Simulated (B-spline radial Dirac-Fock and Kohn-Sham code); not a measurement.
# Energy-loss ionisation edge P3 (6p3/2) of Og

System: the free oganesson atom, [Rn] 5f14 6d10 7s2 7p6 (predicted ground configuration). These are calculated numbers from a B-spline atomic structure program; the model is the first Born approximation with generalised oscillator strengths from a Dirac-Hartree-Slater potential (longitudinal and transverse terms; continuum final states only, so no white lines or fine structure). The edge is taken at 104.3 eV (orbital energy of the model).

Generalised oscillator strength df/dE of the whole subshell in 10⁻³ per eV, against momentum transfer:

```csv
q (1/a₀),30 eV above,65 eV above,80 eV above,150 eV above
0.0400,5.57,3.05,2.51,1.37
0.0527,5.59,3.06,2.51,1.38
0.0695,5.62,3.07,2.52,1.38
0.0916,5.68,3.09,2.53,1.38
0.121,5.79,3.12,2.55,1.38
0.159,5.97,3.18,2.59,1.39
0.210,6.29,3.28,2.66,1.41
0.277,6.84,3.46,2.78,1.43
0.365,7.79,3.76,2.99,1.48
0.481,9.40,4.30,3.36,1.56
0.634,12.1,5.25,4.04,1.73
0.836,16.5,6.89,5.25,2.05
1.10,22.8,9.63,7.44,2.74
1.45,30.0,13.7,11.0,4.25
1.91,32.9,17.6,15.4,7.47
2.52,25.2,16.7,16.1,12.6
3.33,11.9,9.03,9.05,13.8
4.39,4.45,3.99,3.50,6.70
5.78,0.960,1.23,1.09,2.14
7.62,0.0935,0.157,0.109,0.106
10.0,0.0245,0.0525,0.0470,0.0468
13.2,0.00863,0.0173,0.0158,0.0165
17.5,0.000929,0.00244,0.00222,0.00255
23.0,0.000118,0.000242,0.000232,0.000286
30.3,3.70e-05,6.73e-05,6.59e-05,8.30e-05
40.0,6.06e-06,7.83e-06,8.30e-06,1.13e-05
```

As q goes to zero the values tend to the optical oscillator strength. At 150 eV above the edge the largest value on this grid is at q = 3.33 per a₀; a free electron at rest would take up the loss of 254 eV at q = 4.32 per a₀, where the Bethe ridge forms once the loss is well above the edge energy.
